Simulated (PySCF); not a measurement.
This PySCF input asks for the NMR shieldings of SMILES CC#[C][GeH2][S]C(C)C, C₆H₁₂GeS; the geometry comes from GFN2-xTB.

```python
import basis_set_exchange as bse
import numpy as np
from pyscf import gto, dft
from pyscf.prop import nmr

atoms = """
C     4.867650   -0.572595   -0.841562
C     3.435050   -0.394610   -0.911227
C     2.240193   -0.246975   -0.981770
Ge    0.360148   -0.057137   -1.002710
S    -0.292927   -0.262370    1.099252
C    -2.102651    0.095201    1.070926
C    -2.367998    1.556434    0.756632
C    -2.842729   -0.838721    0.131314
H     5.148320   -1.509794   -1.321570
H     5.185074   -0.598542    0.200550
H     5.372744    0.250196   -1.346822
H    -0.217582   -1.130888   -1.900230
H     0.005769    1.286552   -1.604342
H    -2.390654   -0.117728    2.104720
H    -1.773438    2.200668    1.400471
H    -3.421459    1.783024    0.913903
H    -2.119419    1.773801   -0.282147
H    -2.596487   -0.609605   -0.906484
H    -2.577267   -1.873963    0.334651
H    -3.917481   -0.722270    0.264016
"""
names = dict.fromkeys(["C", "Ge", "S", "H"], "pcSseg-1")
basis = {el: gto.basis.parse(bse.get_basis(n, elements=[el], fmt="nwchem")) for el, n in names.items()}
mol = gto.M(atom=atoms, basis=basis, charge=0, verbose=0)
mf = dft.RKS(mol, xc="PBE0")
mf.grids.level = 2
mf.grids.alignment = dft.numint.BLKSIZE   # the property module wants whole blocks of grid points
mf.conv_tol = 1e-9
mf.kernel()

calc = nmr.RKS(mf)   # GIAO
C = mf.mo_coeff
Co = C[:, mf.mo_occ > 0]
resp = mf.gen_response(singlet=True, hermi=2)
def vind(x):   # induced exchange potential for any number of trial vectors
    d = np.einsum("pi,xij,qj->xpq", C, 2 * x.reshape(-1, C.shape[1], Co.shape[1]), Co, optimize=True)
    return np.einsum("xpq,pi,qj->xij", resp(d - d.transpose(0, 2, 1)), C, Co, optimize=True).ravel()
mo1, _ = nmr.rhf.solve_mo1(calc, with_cphf=vind)
sigma = calc.kernel(mo1)
for i, s in enumerate(sigma):   # ppm
    print("%2d %-2s %9.2f" % (i, mol.atom_pure_symbol(i), np.trace(s) / 3))
```

Q: What does it print?

A: 
```
 0 C     180.84
 1 C      71.30
 2 C     108.92
 3 Ge   1499.30
 4 S     563.63
 5 C     145.94
 6 C     158.63
 7 C     157.19
 8 H      29.67
 9 H      29.66
10 H      29.69
11 H      26.49
12 H      26.45
13 H      28.84
14 H      30.04
15 H      30.38
16 H      30.27
17 H      30.54
18 H      29.98
19 H      30.27
```

These numbers come from an equivalent density-fitted implementation of the same equations, which agrees with the script to about 0.01 ppm for H and up to a few tenths of a ppm for heavy atoms, so last digits may differ.

Relativistic effects, spin–orbit coupling among them, are left out; they matter for Ge and for the light atoms bonded to it.

Size and cost of the density-fitted run: 227 basis functions, 56 s wall time on 1 thread of an Arm Neoverse V1, shared host; peak memory 0.96 GiB.
